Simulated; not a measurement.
`BO[SiH](C)F` + `[OH][In]([Cl])[Br]` → `C[O][In]([Cl])[Br]` + `BO[SiH2]F`  (substitution at a C–Si bond)

Gas-phase electronic energies from the program, PBE0-D4/def2-TZVP geometries. CCSD(T)/CBS adds triple-zeta CCSD(T) − MP2 to the extrapolated MP2 energy (def2 sets, frozen cores). def2 core potentials past Kr. For Br, In outer-core shells are correlated without core-valence functions, which leaves a few kJ/mol of doubt a bond. Scalar relativity is left out up to krypton. Each species was taken in one conformer, which may not be the lowest.

`BO[SiH](C)F`:

```xyz
11

B     1.973    0.613   -1.003
O     0.680    0.250   -0.877
Si   -0.417    0.449    0.337
C    -1.398   -1.097    0.522
F    -1.380    1.640   -0.105
H     2.531    0.362   -2.033
H     2.534    1.164   -0.093
H     0.282    0.883    1.569
H    -1.877   -1.363   -0.423
H    -0.754   -1.927    0.824
H    -2.175   -0.974    1.281
```

`[OH][In]([Cl])[Br]`:

Z-matrix (Å, degrees):
```
In
O 1 1.962
Br 1 2.427 2 120.5
Cl 1 2.310 2 118.2 3 -180.0
H 2 0.962 1 111.6 3 -180.0
```

`C[O][In]([Cl])[Br]`:

```xyz
8

C     1.197   -0.676    0.217
O     0.591    0.584    0.402
In   -1.256    0.946   -0.139
Cl   -2.163    3.006    0.302
Br   -2.510   -0.806   -1.297
H     2.203   -0.526   -0.188
H     1.287   -1.197    1.177
H     0.652   -1.332   -0.473
```

`BO[SiH2]F`:

Cartesian coordinates in Å:
```
B 1.460 0.449 -0.346
O 0.479 0.149 0.534
Si -1.065 -0.372 0.334
F -2.036 0.839 0.676
H 2.502 0.847 0.089
H 1.271 0.306 -1.525
H -1.299 -0.769 -1.071
H -1.313 -1.449 1.310
```

```csv
species,CCSD(T)/def2-TZVPP energy (Eh)
`BO[SiH](C)F`,-530.51897
`[OH][In]([Cl])[Br]`,-3297.78098
`C[O][In]([Cl])[Br]`,-3336.99838
`BO[SiH2]F`,-491.25781
```

Problem. Work out ΔE.

Solution. ΔE = (-3336.99838) + (-491.25781) − (-530.51897) − (-3297.78098) = 0.04376 Eh = +114.9 kJ/mol. CCSD(T)/CBS gives +117.9 kJ/mol.

Largest T1 diagnostic among the species: 0.014.

In def2-TZVPP, CCSD(T) changes the Hartree–Fock value by +9.6 kJ/mol (the triples alone add +0.1 kJ/mol) and MP2 changes it by +15.4 kJ/mol.

Wall-clock times of runs on species here (5 to 11 atoms): PBE0-D4/def2-TZVPP single point (4 runs), 2.4 to 8 s each on 2 to 4 threads; PBE0-D4/def2-TZVP relaxation (4 runs), 25 to 36 s each on 2 to 4 threads, plus one NVIDIA H100 GPU for one of the runs; CCSD(T)/def2-TZVPP single point (4 runs), 9.5 s to 2.3 min each on 2 to 4 threads, plus one NVIDIA H100 GPU for one of the runs; PBE0-D4/def2-TZVP vibrational analysis (3 runs), 83 s to 2.2 min each on 2 to 4 threads, plus one NVIDIA H100 GPU for one of the runs. They ran on various AMD EPYC and Arm Neoverse processors (where recorded). Some hosts and some GPUs were shared, so the times are rough. The program was a development build.
